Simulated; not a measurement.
Results of a calculation; reference values are marked as such.
Question: Ionisation ladder of polonium, from Po to Po21+. Each ion is in the ground configuration listed by NIST, and IE = E(next ion) - E(this ion). Level of theory: non-relativistic Kohn-Sham, PBE, spin-polarised, spherical densities, point nucleus; open shells are filled with parallel spins first (spin-orbit coupling, left out, can overturn this in heavy ions); relativity is left out, which matters for an element this heavy (a radial shooting solver on a logarithmic mesh with Libxc functionals).

| species | configuration | IE, Delta-SCF (eV) | -e(HOMO) (eV) | HOMO |
|---|---|---|---|---|
| Po | [Hg] 6p4 | 8.330 | 5.090 | 6p down |
| Po+ | [Hg] 6p3 | 17.654 | 13.759 | 6p up |
| Po2+ | [Hg] 6p2 | 25.766 | 21.637 | 6p up |
| Po3+ | [Hg] 6p1 | 34.235 | 29.953 | 6p up |
| Po4+ | [Hg] | 53.103 | 48.098 | 6s |
| Po5+ | [Xe] 4f14 5d10 6s1 | 64.477 | 59.256 | 6s up |
| Po6+ | [Xe] 4f14 5d10 | 112.07 | 102.94 | 5d |
| Po7+ | [Xe] 4f14 5d9 | 130.73 | 121.31 | 5d down |
| Po8+ | [Xe] 4f14 5d8 | 149.92 | 140.24 | 5d down |
| Po9+ | [Xe] 4f14 5d7 | 169.58 | 159.67 | 5d down |
| Po10+ | [Xe] 4f14 5d6 | 189.64 | 179.54 | 5d down |
| Po11+ | [Xe] 4f14 5d5 | ? | 205.43 | 5d up |
| Po12+ | [Xe] 4f14 5d4 | 237.66 | 226.80 | 5d up |
| Po13+ | [Xe] 4f14 5d3 | 259.62 | 248.58 | 5d up |
| Po14+ | [Xe] 4f14 5d2 | 281.94 | 270.73 | 5d up |
| Po15+ | [Xe] 4f14 5d1 | 304.56 | 293.21 | 5d up |
| Po16+ | [Xe] 4f14 | ? | 388.23 | 5p |
| Po17+ | [Kr] 4d10 4f14 5s2 5p5 | ? | 413.08 | 5p down |
| Po18+ | [Kr] 4d10 4f14 5s2 5p4 | 450.46 | 437.99 | 5p down |
| Po19+ | [Kr] 4d10 4f14 5s2 5p3 | ? | 469.07 | 5p up |
| Po20+ | [Kr] 4d10 4f14 5s2 5p2 | 507.97 | 495.00 | 5p up |
| Po21+ | [Kr] 4d10 4f14 5s2 5p1 | 533.92 | 520.95 | 5p up |

Estimate the withheld Delta-SCF values.

Answer: Po11+: 216.08 eV (NIST 209); Po16+: 400.65 eV (NIST 416); Po17+: 425.53 eV (NIST 444); Po19+: 482.03 eV (NIST 502).

Time and hardware: 23 timed runs behind this took 0.17 to 0.24 s of wall time each (median 0.21 s), on one thread (processor not recorded).
